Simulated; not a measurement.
In(NHMe2)H3 (C2H10InN): single points at one geometry.

```yaml
crystal:
  periodic: [false, false, false]
  atoms:
    - {symbol: In, position_ang: [0.162077, 0.309404, -2.057472]}
    - {symbol: N, position_ang: [0.169720, 0.309642, 0.358829]}
    - {symbol: C, position_ang: [0.956411, -0.814780, 0.884125]}
    - {symbol: C, position_ang: [-1.200407, 0.355149, 0.887921]}
    - {symbol: H, position_ang: [0.648048, 1.190960, 0.591005]}
    - {symbol: H, position_ang: [1.986166, -0.768530, 0.481275]}
    - {symbol: H, position_ang: [0.500423, -1.766470, 0.545456]}
    - {symbol: H, position_ang: [0.997602, -0.821207, 1.997417]}
    - {symbol: H, position_ang: [-1.225251, 0.384455, 2.001323]}
    - {symbol: H, position_ang: [-1.724117, 1.244426, 0.488136]}
    - {symbol: H, position_ang: [-1.750467, -0.545285, 0.548903]}
    - {symbol: H, position_ang: [1.907566, 0.313291, -2.257337]}
    - {symbol: H, position_ang: [-0.720660, 1.816844, -2.246004]}
    - {symbol: H, position_ang: [-0.707133, -1.207879, -2.223568]}
basis:
  gaussian: {orbitals: def2-SVP, initial_orbitals: start.molden}
hamiltonian: {xc: pbe0, dispersion: d4}
scf: {omitted_lower_state_checks: [starts]}
output: {orbitals: {seedname: orbitals}}
```

The file start.molden holds the orbitals of an earlier run on this structure, at another level or in another basis.

```sh
$ dft run in.yaml --threads 4 --pin off --events-out ev --progress --plain --max-ram 4787MiB
```

Shortened log:

```
Functional definition: PBE0
1435 factors; their error is unknown
mean field evaluation 1: about -8892.5820 eV, gradient 2.9e1 eV
mean field evaluation 2: about -8892.8291 eV, gradient 3.1e-1 eV
mean field evaluation 4: about -8892.9087 eV, gradient 6.1e-4 eV
mean field -8892.90868614 eV, -326.8083663857 hartree, gradient 4.4e-6 eV, S^2 0.000000; 0 other end points of the search recorded, 0 dependent functions left out
reference -8892.90872530 eV, -326.8083678247 hartree; 25, 25 occupied and 93, 93 virtual orbitals, 1435 factors
Total energy: -8893.14462330 eV, -326.8170369163 hartree
Checks for a lower state left out: starts
```

Run time 1.6 s (4 threads of Arm Neoverse V1 on a shared host).

First input, but with `gaussian: {orbitals: def2-TZVP, initial_orbitals: start.molden}`, `correlation: {method: ccsd_t}` and without the key `hamiltonian` (abridged; 2 min):

```
Functional definition: HF
mean field -8850.00615859 eV, -325.2317275785 hartree, gradient 1.3e-6 eV, S^2 0.000000
7 core orbitals not correlated: weight in the atoms' cores, before any rotation towards them, 1.000 or more for the frozen orbitals, at most 0.000 for the correlated occupied ones
second order -23.48492728 eV of doubles, -0.00000000 eV of singles
cycle   1  -24.06115971 eV  change   -5.8e-1 eV  update   1.1e-1
cycle   2  -24.74852802 eV  change   -6.9e-1 eV  update   3.2e-2
cycle   3  -24.84074826 eV  change   -9.2e-2 eV  update   1.4e-2
cycle   4  -24.83316214 eV  change    7.6e-3 eV  update   3.5e-3
cycle   5  -24.83180472 eV  change    1.4e-3 eV  update   1.5e-3
cycle   6  -24.83165119 eV  change    1.5e-4 eV  update   3.8e-4
cycle   7  -24.83147686 eV  change    1.7e-4 eV  update   1.5e-4
cycle   8  -24.83148187 eV  change   -5.0e-6 eV  update   4.9e-5
cycle   9  -24.83149362 eV  change   -1.2e-5 eV  update   1.7e-5
perturbative correction -0.82008476 eV, -0.0301375590 hartree
Total energy: -8875.65773696 eV, -326.1744056966 hartree
Checks for a lower state left out: starts
```

First input, but with `gaussian: {orbitals: def2-TZVP, initial_orbitals: start.molden}`, `hamiltonian: {xc: r2scan, dispersion: d4}` (abridged; 4.6 s):

```
Functional definition: r2SCAN
mean field -8901.33995311 eV, -327.1182097318 hartree, gradient 1.0e-5 eV, S^2 0.000000
Total energy: -8901.41063121 eV, -327.1208071043 hartree
Checks for a lower state left out: starts
```

The first input with `gaussian: {orbitals: def2-TZVPD, initial_orbitals: start.molden}`, `hamiltonian: {xc: pbe, dispersion: d4}` (abridged; 3.4 s):

```
Functional definition: PBE
mean field -8896.48442425 eV, -326.9397723376 hartree, gradient 1.2e-5 eV, S^2 0.000000
Total energy: -8896.76260559 eV, -326.9499953133 hartree
Checks for a lower state left out: starts
```

As the first input, with `gaussian: {orbitals: def2-TZVP, initial_orbitals: start.molden}`, `output: {forces: true, orbitals: {seedname: orbitals}}` (abridged; 4.5 s):

```
Functional definition: PBE0
mean field -8897.12123047 eV, -326.9631745345 hartree, gradient 8.6e-6 eV, S^2 0.000000
Total energy: -8897.35717772 eV, -326.9718454361 hartree
Atom 0 force    -0.008186    -0.015328     0.123212 eV/Å
Atom 1 force     0.170852     0.314905     0.130705 eV/Å
Atom 2 force     0.088173    -0.227727     0.096635 eV/Å
Atom 3 force    -0.238455    -0.050249     0.097044 eV/Å
Atom 4 force    -0.294356    -0.542633    -0.094776 eV/Å
Atom 5 force    -0.513291     0.010102     0.190848 eV/Å
Atom 6 force     0.192745     0.486717     0.153964 eV/Å
Atom 7 force    -0.036539     0.032926    -0.552111 eV/Å
Atom 8 force     0.046080    -0.011561    -0.552286 eV/Å
Atom 9 force     0.288955    -0.424506     0.189355 eV/Å
Atom 10 force     0.303374     0.427164     0.154222 eV/Å
Atom 11 force    -0.217626     0.001385     0.023514 eV/Å
Atom 12 force     0.110860    -0.187409     0.022146 eV/Å
Atom 13 force     0.107414     0.186214     0.017527 eV/Å
Dipole moment:     0.001181    -0.003769     0.929263 e Å
Checks for a lower state left out: starts
```

First input, but with `gaussian: {orbitals: STO-3G}`, `hamiltonian: {xc: hf}` (abridged; 0.35 s):

```
Functional definition: HF
mean field -158295.09726104 eV, -5817.2375280726 hartree, gradient 7.0e-6 eV, S^2 0.000000
Total energy: -158295.09726104 eV, -5817.2375280726 hartree
Checks for a lower state left out: starts
```

As the first input, with `hamiltonian: {xc: pbe, dispersion: d4}` (abridged; 1.4 s):

```
Functional definition: PBE
mean field -8892.09688783 eV, -326.7785333480 hartree, gradient 1.2e-5 eV, S^2 0.000000
Total energy: -8892.37504745 eV, -326.7887555254 hartree
Checks for a lower state left out: starts
```

Geometry: PBE-D4/def2-SVP.

In the def2 sets In takes a core potential, while STO-3G treats all electrons; there is no spin–orbit coupling. Correlated methods freeze 7 core orbitals; core or outer-core shells of In are correlated, in sets that lack core-valence functions.
